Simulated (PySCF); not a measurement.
All of these have the formula C2H5F3OSi. Method: TDDFT CAM-B3LYP/def2-SVPD, vertical, gas phase, core orbitals frozen in the response in PySCF 2.14.0, density-fitted response routines. Geometries: GFN2-xTB; one conformer of each isolated species. Triplets are in the Tamm–Dancoff approximation.

A. `OCC(F)(F)[SiH2]F`
B. `C[Si@H](O)C(F)(F)F`
C. `F[SiH2]OCC(F)F`
D. `FC(F)O[C@@H](F)[SiH3]`

Lowest singlet levels (six at most, fewer where fewer were computed) with oscillator strengths:

1. 152 nm (f 0.041); 145 nm (f 0.012); 140 nm (f 0.034); 136 nm (f 0.042); 135 nm (f 0.007); 134 nm (f 0.145); T1 7.62 eV
2. 170 nm (f 0.011); 168 nm (f 0.017); 153 nm (f 0.021); 150 nm (f 0.007); 147 nm (f 0.001); 143 nm (f 0.009); T1 6.81 eV
3. 162 nm (f 0.010); 151 nm (f 0.011); 144 nm (f 0.070); 139 nm (f 0.009); 136 nm (f 0.026); 134 nm (f 0.005); T1 7.30 eV
4. 150 nm (f 0.016); 148 nm (f 0.014); 142 nm (f 0.011); 138 nm (f 0.056); 134 nm (f 0.015); 132 nm (f 0.004); T1 7.81 eV

Question: Match each spectrum to its molecule.

Answer: 1 = D, 2 = A, 3 = B, 4 = C.
- A: S1 at 7.29 eV, HOMO→LUMO (54%), HOMO-1→LUMO (15%), HOMO→LUMO+1 (14%); Löwdin shares by element: HOMO fluorine 26% or more, carbon 24% or more, silicon 16% (atoms not listed hold the other 33%); LUMO oxygen 25%, silicon 20%, hydrogen 12% or more, carbon 8% or more (atoms not listed hold the other 35%); HOMO -10.09 and LUMO 0.58 eV.
- B: S1 at 7.67 eV, HOMO→LUMO (82%); Löwdin shares by element: HOMO carbon 34%, oxygen 21%, silicon 16% (atoms not listed hold the other 29%); LUMO oxygen 27%, silicon 25%, hydrogen 15% or more, carbon 7% or more (atoms not listed hold the other 25%); HOMO -10.38 and LUMO 0.58 eV.
- C: S1 at 8.24 eV, HOMO→LUMO (70%), HOMO→LUMO+1 (19%); Löwdin shares by element: HOMO oxygen 48%, silicon 12%, carbon 12% or more, hydrogen 9% or more (atoms not listed hold the other 18%); LUMO silicon 40%, fluorine 10% or more, hydrogen 10% or more, oxygen 9% (atoms not listed hold the other 30%); HOMO -10.71 and LUMO 0.99 eV.
- D: S1 at 8.18 eV, HOMO→LUMO (79%), HOMO→LUMO+2 (10%); Löwdin shares by element: HOMO carbon 28% or more, fluorine 20% or more, silicon 18%, oxygen 14% (atoms not listed hold the other 21%); LUMO silicon 34%, hydrogen 19% or more, carbon 13% or more (atoms not listed hold the other 34%); HOMO -10.52 and LUMO 0.92 eV.
C and D have S1 within 0.07 eV of each other; their strongest listed levels stand at 8.95 eV (f 0.056) and 9.28 eV (f 0.145).

Without π bonds the low states are Rydberg-like; a valence basis with one diffuse set may place them up to an eV too high.

Time and hardware: 4 timed runs behind this (TDDFT CAM-B3LYP/def2-SVPD; inputs of 12 atoms) took 67 to 80 s of wall time each, on one thread of Arm Neoverse N1. The hosts were shared with other jobs.
